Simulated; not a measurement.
Reaction (ligand exchange at a Ga–C bond): `O[CH2][Ga]([F])[Cl]` + `CCO` → `CC[O][Ga]([F])[Cl]` + CH₃OH

Calculated with an electronic-structure code (gas phase, PBE0-D4/def2-TZVP geometries, no zero-point term in ΔE). CCSD(T)/CBS adds triple-zeta CCSD(T) − MP2 to the extrapolated MP2 energy (def2 sets, frozen cores). This one scheme is used for every species. Functionals use def2-TZVPP. For Ga outer-core shells are correlated without core-valence functions, which leaves a few kJ/mol of doubt a bond. Scalar relativity is left out up to krypton. One conformer a species, not always the lowest.

CCSD(T)/CBS gives -15.8 kcal/mol.

(1) Another level gave -17.4 kcal/mol. Which?
A. CCSD/def2-TZVPP
B. B2PLYP/def2-TZVPP
C. r2SCANh/def2-TZVPP
D. BLYP/def2-TZVPP

Largest T1 diagnostic among the species: 0.013.

Results:

(1) A. CCSD/def2-TZVPP -17.4, BLYP -13.2, r2SCANh -15.1, B2PLYP -16.3 kcal/mol.

In def2-TZVPP, CCSD(T) changes the Hartree–Fock value by +1.9 kcal/mol (the triples alone add +0.1 kcal/mol) and MP2 changes it by +1.5 kcal/mol. From PBE to PBE0 (25 % exact exchange), in def2-TZVPP and without D4, ΔE moves by −1.3 kcal/mol.

CCSD(T)/CBS has its own doubt, a few kJ/mol and more with outer-core shells, so smaller differences from it don't rank the levels.

Wall-clock times of runs on species here: PBE0-D4/def2-TZVP vibrational analysis (4 runs), 29 s to 4.5 min each. They ran on 2 to 4 threads of AMD EPYC 7R13 or Intel Xeon at 2.5 GHz (where recorded), plus one NVIDIA H100 GPU for one of the runs. Some shared hosts and GPUs; development build.
